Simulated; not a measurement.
Pu LXXIII, configuration [Ar] 3d4. Calculated with a radial shooting solver on a logarithmic mesh with Libxc functionals: Dirac Kohn-Sham, LB94 model potential, spin-unpolarised, spherical densities, finite nucleus; open shells fill j = l - 1/2 first; Fermi nuclear charge, rms radius 5.8948 fm.

Normalised radial functions P(r) = r R(r) (large component), r in bohr:

```
   r/bohr * 3s1/2, o 3p3/2, + 3d5/2 (the largest magnitude, 2.97, reaches the edge; | marks zero, & curves that meet)
0.0009127                             &    *
 0.001267                             &      *
 0.001745                             &       *
 0.002422                             +o       *
 0.003336                             +o        *
  0.00463                             + o        *
 0.006377                             +  o      *
 0.008781                             +    o  *
  0.01219                             |+  *   o
  0.01679                           * | +        o
   0.0233                   *         |  +           o
  0.03209             *               |     +         o
  0.04455              *              |           +o
  0.06135                          *  | o               +
  0.08449                o            |             *          +
   0.1173    o                        |                         +*
   0.1615     o                       |                   +   *
   0.2242                o            |         +*
   0.3088                         o   |  &
   0.4286                             &
```

3s1/2: eigenvalue -10938.7 eV, 2 radial nodes at r = 0.0151, 0.0654 bohr, <r> = 0.137 bohr, 90 % of the charge inside 0.201 bohr. 3p3/2: eigenvalue -9532.6 eV, 1 radial node at r = 0.0649 bohr, <r> = 0.144 bohr, 90 % of the charge inside 0.214 bohr. 3d5/2 (empty): eigenvalue -8875.4 eV, 0 radial nodes, <r> = 0.128 bohr, 90 % of the charge inside 0.195 bohr.

Timing: the run behind this needed 0.07 s on one thread (processor not recorded).
